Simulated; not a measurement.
Compare A (`OBC(F)Cl`) with its isomer B (`OC(F)BCl`).

Calculated with an electronic-structure code (gas phase, PBE0-D4/def2-TZVP geometries, no zero-point term in ΔE). CCSD(T)/CBS is the MP2 limit (def2-TZVPP, def2-QZVPP) plus CCSD(T) − MP2 in def2-TZVPP, frozen cores. DFT in def2-TZVPP. B3LYP here is the variant with VWN-RPA as its local correlation; programs differ in this. Each species was taken in one conformer, which may not be the lowest.

Q: Which isomer does CCSD(T)/CBS put lower? Give the gap. (Estimate.)

A: the program gave: A, by 61.0 kJ/mol.

Q: Give E(B) − E(A) in kJ/mol with B3LYP-D4, ωB97M-V, CCSD(T)/def2-TZVPP, PBE-D4, LDA (SPW92), CCSD(T)/def2-SVP, HF/def2-TZVPP. (Estimate.)

A: Computed: B3LYP-D4 61.5, ωB97M-V 60.7, CCSD(T)/def2-TZVPP 58.4, PBE-D4 59.9, LDA (SPW92) 64.7, CCSD(T)/def2-SVP 52.4, HF/def2-TZVPP 50.6. None reverses the order clearly.

Q: Does the order hold for the free energy at 298.15 K (harmonic terms from PBE0-D4)? (An estimate is asked.)

A: Computed: Yes: G(B) − G(A) = +55.8 kJ/mol, for one conformer each. Modes under 60 cm⁻¹, often nearly free rotors, make the harmonic entropy too high.

Largest T1 diagnostic: 0.013.

From BLYP to BHLYP (50 % exact exchange), in def2-TZVPP and without D4, E(B) − E(A) moves by −3.0 kJ/mol. In def2-TZVPP, CCSD(T) changes the Hartree–Fock value by +7.9 kJ/mol (the triples alone add +1.5 kJ/mol) and MP2 changes it by +9.7 kJ/mol.

Wall times of runs on species here (8 atoms): PBE-D4/def2-TZVPP single point (2 runs), 2.9 to 3 s each; B3LYP-D4/def2-TZVPP single point (2 runs), 4.8 to 5.5 s each; MP2/def2-QZVPP single point (2 runs), 22 to 23 s each; PBE0-D4/def2-TZVP vibrational analysis (2 runs), 2 to 2.3 min each. They ran on 2 threads of Arm Neoverse V1 or Arm Neoverse V2. The hosts were shared, so the times are rough. The program was a development build.
